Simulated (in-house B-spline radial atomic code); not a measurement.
## Binding energies in Lr4+

NIST's tabulated ground configuration is [Rn] 5f13; each binding energy is the energy of the ion with one electron taken from that subshell, relaxed, less that of the parent. Level of theory: Dirac-Hartree-Fock, average of configuration, Fermi nucleus of rms radius 5.94651 fm; calculated with an all-electron radial atomic-structure program (B-spline basis). Energies include first-order Breit, QED and recoil terms.

```
subshell  X-ray name  binding energy (eV)   -ε (eV)  relaxation (eV)
      1s           K               153009  154231.2            117.5
      2s          L1              30144.6   30379.2             70.4
   2p1/2          L2              29155.4   29400.4             77.2
   2p3/2          L3              22410.5   22564.3             68.3
      3s          M1               7987.5    8064.4             41.0
   3p1/2          M2               7534.4    7613.3             43.0
   3p3/2          M3               5923.2    5978.9             38.0
   3d3/2          M4               5231.2    5286.4             42.2
   3d5/2          M5               4932.3    4982.1             40.7
      4s          N1               2237.9    2267.7             20.4
   4p1/2          N2               2025.5    2055.2             20.8
   4p3/2          N3               1578.8    1600.8             18.2
   4d3/2          N4               1247.8    1268.8             18.7
   4d5/2          N5               1169.9    1189.2             18.0
      5s          O1                572.2     583.4              8.8
   5p1/2          O2                481.5     492.1              8.4
   5p3/2          O3                364.9     372.5              6.8
   5d3/2          O4                  231     237.3              6.0
   5d5/2          O5                213.6     219.2              5.5
      6s          P1                  124     126.1              1.6
   6p1/2          P2                93.08     94.81             1.34
   6p3/2          P3                71.89     72.77             0.77
      5f           -                 61.2     64.40             3.38
```

Relaxation = -ε minus the binding energy without Breit, QED and recoil terms.

Emission lines follow as differences of binding energies, with λ = 12398.42 eV·Å / E:

| line | holes | energy (eV) | wavelength (Å) |
| --- | --- | --- | --- |
| K-L3 | 1s → 2p3/2 | 130598.7 | 0.094935 |
| K-L2 | 1s → 2p1/2 | 123853.8 | 0.10011 |
| K-M3 | 1s → 3p3/2 | 147086.0 | 0.084294 |
| L3-M5 | 2p3/2 → 3d5/2 | 17478.2 | 0.70936 |
| L2-M4 | 2p1/2 → 3d3/2 | 23924.2 | 0.51824 |
| L1-M3 | 2s → 3p3/2 | 24221.4 | 0.51188 |
| L3-M1 | 2p3/2 → 3s | 14423.0 | 0.85963 |
| L2-N4 | 2p1/2 → 4d3/2 | 27907.6 | 0.44427 |

Question: What screening constant σ does Moseley's law, E = (3/4)·13.6057 eV·(Z - σ)², need for K-L3?

Answer: σ = -10.13.

Moseley's non-relativistic formula needs a falling, then negative, screening constant for heavy elements, because relativity binds the 1s electron more strongly than the formula allows.

Question: What does it cost to remove both a 5d3/2 and a 6s electron?

Answer: 373.95 eV, which is 18.89 eV more than the two single binding energies together.

Question: What does it cost to remove both a 4d3/2 and a 5p1/2 electron?

Answer: 1759 eV, which is 29.7 eV more than the two single binding energies together.

Question: What does it cost to remove both a 4s and a 4d3/2 electron?

Answer: 3530.3 eV, which is 44.7 eV more than the two single binding energies together.

Time and hardware: 39 timed runs behind this needed 1.2 to 2 s of wall time each (median 1.4 s), on one thread (processor not recorded).
